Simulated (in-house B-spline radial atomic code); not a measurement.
Orbital energies and mean radii along the 69-electron series, configuration 1s2 2s2 2p6 3s2 3p6 3d10 4s2 4p6 4d10 4f14 5s2 5p6 5d3/2(1). The effective charge is n√(-2ε), a non-relativistic measure. Computed with an all-electron radial atomic-structure program (B-spline basis): Dirac-Hartree-Fock, jj configuration that fills j = l - 1/2 first, finite nuclei.

| ion | Z | energy of 4d3/2 (Eh) | mean radius of 4d3/2 (bohr) | energy of 4f5/2 (Eh) | mean radius of 4f5/2 (bohr) | energy of 4f7/2 (Eh) | mean radius of 4f7/2 (bohr) | energy of 5s1/2 (Eh) | mean radius of 5s1/2 (bohr) | effective charge of 4d3/2 |
| --- | --- | --- | --- | --- | --- | --- | --- | --- | --- | --- |
| Cm27+ | 96 | -60.225 | 0.3246 | -44.205 | 0.31765 | -43.638 | 0.32249 | -38.387 | 0.58623 | 43.9 |
| Bk28+ | 97 | ? | ? | ? | ? | ? | ? | ? | ? | ? |
| Cf29+ | 98 | ? | ? | ? | ? | ? | ? | ? | ? | ? |
| Es30+ | 99 | -69.378 | 0.30891 | -52.164 | 0.30021 | -51.48 | 0.30503 | -44.968 | 0.55082 | 47.118 |
| Fm31+ | 100 | -72.569 | 0.30399 | -54.945 | 0.29483 | -54.218 | 0.29965 | -47.284 | 0.53981 | 48.189 |

Question: Fill in the row of Bk28+.

Answer: energy of 4d3/2 (Eh): -63.207; mean radius of 4d3/2 (bohr): 0.31921; energy of 4f5/2 (Eh): -46.794; mean radius of 4f5/2 (bohr): 0.3116; energy of 4f7/2 (Eh): -46.19; mean radius of 4f7/2 (bohr): 0.31643; energy of 5s1/2 (Eh): -40.521; mean radius of 5s1/2 (bohr): 0.574; effective charge of 4d3/2: 44.973.

Question: Fill in the row of Cf29+.

Answer: energy of 4d3/2 (Eh): -66.258; mean radius of 4d3/2 (bohr): 0.31398; energy of 4f5/2 (Eh): -49.447; mean radius of 4f5/2 (bohr): 0.30579; energy of 4f7/2 (Eh): -48.803; mean radius of 4f7/2 (bohr): 0.31061; energy of 5s1/2 (Eh): -42.714; mean radius of 5s1/2 (bohr): 0.56221; effective charge of 4d3/2: 46.046.

Question: How does the screening of 4d3/2 change?

Answer: Z less the effective charge goes from 52.10 at Z = 96 to 51.81 at Z = 100.

Cost: 5 timed runs behind this needed 0.76 to 1.2 s of wall time each (median 1.1 s), on one thread (processor not recorded).
